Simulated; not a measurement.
Reactions of CH4GaNSi, SMILES `N#C[SiH2][GaH2]`.

Calculated with an electronic-structure code (gas phase, PBE0-D4/def2-TZVP geometries, no zero-point term in ΔE). CBS: MP2 limit from def2 TZ/QZ plus the TZ coupled-cluster correction, frozen cores. This one scheme is used for every species. Functionals use def2-TZVPP. Elements past krypton have def2 core potentials. For Ga, Sb, Se outer-core shells are correlated without core-valence functions, which leaves a few kJ/mol of doubt a bond. Scalar relativity is left out up to krypton. One conformer a species, not always the lowest.

| reaction | LDA (SPW92) (kJ/mol) | B2PLYP (kJ/mol) | revPBE-D4 (kJ/mol) | MP2/CBS(def2) (kJ/mol) | CCSD(T)/CBS(def2) (kJ/mol) |
| --- | --- | --- | --- | --- | --- |
| `N#C[SiH2][GaH2]` + CH₃NH₂ → `CN[SiH2][GaH2]` + `C#N` | 0 | 5 | 5 | 0 | 1 |
| `N#C[SiH2][GaH2]` + H₂Se → `[GaH2][SeH]` + `N#C[SiH3]` | -91 | -103 | -88 | -110 | -102 |
| `N#C[SiH2][GaH2]` + `[OH][AlH2]` → `[AlH2][O][GaH2]` + `N#C[SiH3]` | -49 | -72 | -46 | -71 | -65 |
| `N#C[SiH2][GaH2]` + `C=N` → `C=NC#N` + `[SiH3][GaH2]` | 48 | 77 | 61 | 90 | 87 |
| `N#C[SiH2][GaH2]` + `C#C` → `C#[C][GaH2]` + `N#C[SiH3]` | -11 | -28 | -12 | -32 | -26 |
| `N#C[SiH2][GaH2]` + `CC=O` → `CC(=O)C#N` + `[SiH3][GaH2]` | 44 | 61 | 51 | 65 | 63 |
| `N#C[SiH2][GaH2]` + `B1CN1` → `[GaH2][N]1BC1` + `N#C[SiH3]` | -33 | -56 | -38 | -62 | -54 |
| `N#C[SiH2][GaH2]` + CH₃NH₂ → `C[NH][GaH2]` + `N#C[SiH3]` | -38 | -43 | -28 | -49 | -42 |
| `N#C[SiH2][GaH2]` + `[OH][SbH2]` → `[GaH2][O][SbH2]` + `N#C[SiH3]` | -48 | -68 | -46 | -71 | -63 |
| `N#C[SiH2][GaH2]` + `CF` → `N#C[SiH2]CF` + `[GaH3]` | 43 | 42 | 47 | 43 | 45 |

Largest T1 diagnostic: 0.016, for `C=NC#N`.

Wall-clock times of runs on species here (3 to 12 atoms): revPBE-D4/def2-TZVPP single point (24 runs), 0.25 to 3 s each on 2 to 4 threads; PBE0-D4/def2-TZVP vibrational analysis (24 runs), 3.6 s to 3.1 min each on 2 to 4 threads, plus one NVIDIA H100 GPU for 2 of the runs. They ran on various AMD EPYC, Arm Neoverse and Intel Xeon processors (where recorded). Some hosts and some GPUs were shared, so the times are rough. The program was a development build.
